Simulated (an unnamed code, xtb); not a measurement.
One start, two levels: boroxine (intended: SMILES B1OBOBO1), all coordinates scaled by 1.25.

```xyz
9

B     -1.2599    -0.1143     1.1373
O      0.1575    -1.0347     1.3382
B      1.4126    -0.9289     0.1968
O      1.2640     0.1276    -1.1267
B     -0.1476     1.0532    -1.3289
O     -1.4138     0.9246    -0.2000
H     -2.3441    -0.2189     2.1131
H      2.6136    -1.7512     0.3497
H     -0.2821     1.9426    -2.4796
```
Charge 0, spin multiplicity 1.

With GFN2-xTB as run in xtb the first stationary point (minimum) lies 227.6 kcal/mol below the start; the intended bonds are there; point group D3h.

What does PBE0/def2-TZVP, restricted in the unnamed code give from the same start?

The same connectivity: the first stationary point (minimum) lies 234.9 kcal/mol below the start; the intended bonds are there; point group D3h.
Bonds (Å): B1–O2 1.372, B1–O6 1.372, B1–H7 1.190, O2–B3 1.372, B3–O4 1.372, B3–H8 1.190, O4–B5 1.372, B5–O6 1.372, B5–H9 1.190; angles (°): O2–B1–O6 119.7, O2–B1–H7 120.2, O6–B1–H7 120.2, B1–O2–B3 120.3, O2–B3–O4 119.7, O2–B3–H8 120.2, O4–B3–H8 120.2, B3–O4–B5 120.3, O4–B5–O6 119.7, O4–B5–H9 120.2, O6–B5–H9 120.2, B1–O6–B5 120.3.  Bonds are judged by distance (1.2 times the sum of covalent radii, 1.32 for bridging hydrogen, 1.5 where pieces are held stiffly; atoms across a flat four-ring of two O, N, S or halogen bridges, and doubly bridged s-block atoms, are not joined).
